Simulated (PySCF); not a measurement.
Two-component Hartree-Fock for At⁻ (astatine, charge -1)

Start: [Rn]. Calculated with PySCF 2.14 in x2c-SVPall-2c with one added diffuse shell each of s, p type (8s12p7d2f, 93 functions): generalised Hartree-Fock with the X2C-1e Hamiltonian and a Gaussian nucleus; one run each with spin-orbit coupling (SO) switched off, then screened by Boettger's factors.

```
spinor shell  electrons  ε, spin-free (eV)  ε, screened SO (eV)  weight of nominal j (screened SO)  rms radius, screened SO (bohr)
       1s1/2          2           -96271.5             -96222.8                              1.000                          0.0172
       2s1/2          2           -17609.6             -17593.9                              1.000                          0.0695
       2p1/2          2           -15003.7             -16895.4                              1.000                          0.0585
       2p3/2          4           -15003.7             -14289.9                              1.000                          0.0672
       3s1/2          2            -4366.0              -4360.6                              1.000                           0.177
       3p1/2          2            -3616.1              -4045.1                              1.000                           0.169
       3p3/2          4            -3616.1              -3449.9                              1.000                           0.186
       3d3/2          4            -2869.0              -2940.6                              1.000                           0.163
       3d5/2          6            -2869.0              -2816.5                              1.000                           0.167
       4s1/2          2            -1063.3              -1061.5                              1.000                           0.386
       4p1/2          2            -813.78              -921.77                              1.000                           0.388
       4p3/2          4            -813.78              -771.33                              1.000                           0.423
       4d3/2          4            -528.21              -544.06                              1.000                           0.432
       4d5/2          6            -528.21              -515.89                              1.000                           0.438
       4f5/2          6            -214.88              -217.55                              1.000                           0.452
       4f7/2          8            -214.88              -211.12                              1.000                           0.455
       5s1/2          2            -204.80              -204.31                              1.000                           0.844
       5p1/2          2            -130.29              -152.14                              1.000                           0.895
       5p3/2          4            -130.29              -121.65                              1.000                           0.980
       5d3/2          4            -41.951              -44.150                              1.000                            1.19
       5d5/2          6            -41.951              -40.043                              1.000                            1.21
       6s1/2          2            -18.438              -18.444                              1.000                            2.20
       6p1/2          2             -3.144               -5.709                              1.000                            2.69
       6p3/2          4             -3.144               -2.275                              1.000                            3.28
```

| quantity | spin-free | screened SO |
| --- | --- | --- |
| E (hartree) | -22848.15469 | -22896.44189 |
| M_J | 0 | 0 |
| ⟨J²⟩ | 0.000 | 0.000 |
| ⟨L²⟩ | 0.000 | 0.362 |
| ⟨S²⟩ | 0.000 | 0.362 |

Breit and QED terms are absent; they matter most for the inner s and p1/2 levels.

Densities and radii are taken from the X2C orbitals without a picture-change correction, which distorts them close to the nucleus.

Without spin-orbit coupling the j labels of p, d and f shells carry no meaning; the spin-free column gives the mean over the occupied spinors of each nl shell.
